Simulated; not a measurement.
Reactions of `BO[SiH2]C`.

Computed with an electronic-structure code on PBE0-D4/def2-TZVP structures; ΔE is electronic, products minus reactants. CBS: MP2 limit from def2 TZ/QZ plus the TZ coupled-cluster correction, frozen cores. This one scheme is used for every species. Functionals use def2-TZVPP. For Ge outer-core shells are correlated without core-valence functions, which leaves a few kJ/mol of doubt a bond. Scalar relativity is left out up to krypton. One conformer a species, not always the lowest.

```tsv
reaction	ωB97M-V (kcal/mol)	MP2/CBS(def2) (kcal/mol)	r2SCAN-D4 (kcal/mol)	HF/CBS(def2) (kcal/mol)
`BO[SiH2]C` + `CC=N` → `BN=CC` + `C[SiH2]O`	4.8	4.8	1.9	10.4
`BO[SiH2]C` + `O[SiH2][SiH3]` → `B[SiH](O)[SiH3]` + `C[SiH2]O`	39.0	39.2	37.2	42.4
`BO[SiH2]C` + `[F][GeH3]` → `BO[SiH2][GeH2][F]` + CH₄	0.0	0.0	-1.5	1.4
`BO[SiH2]C` + `OB[SiH3]` → `BOB[SiH3]` + `C[SiH2]O`	8.7	7.8	9.1	6.5
`BO[SiH2]C` + `C=CS` → `C=CS[SiH2]C` + `BO`	7.2	6.0	6.6	12.7
`BO[SiH2]C` → `BOC` + `[SiH2]`	98.1	106.3	103.8	96.9
```

Task: Give the CCSD(T)/CBS values in the same order. (Best estimate.)

Result: the program gave: 5.4, 38.0, -0.9, 8.1, 7.0, 99.6 kcal/mol.

Largest T1 diagnostic: 0.015, for `BN=CC`.

Wall-clock times of runs on species here (3 to 13 atoms): PBE0-D4/def2-TZVPP single point (16 runs), 0.25 to 4.6 s each; PBE0-D4/def2-TZVP vibrational analysis (15 runs), 0.9 s to 3.3 min each. They ran on 2 to 4 threads of various AMD EPYC, Arm Neoverse and Intel Xeon processors (where recorded). Some hosts were shared, and the program was a development build.
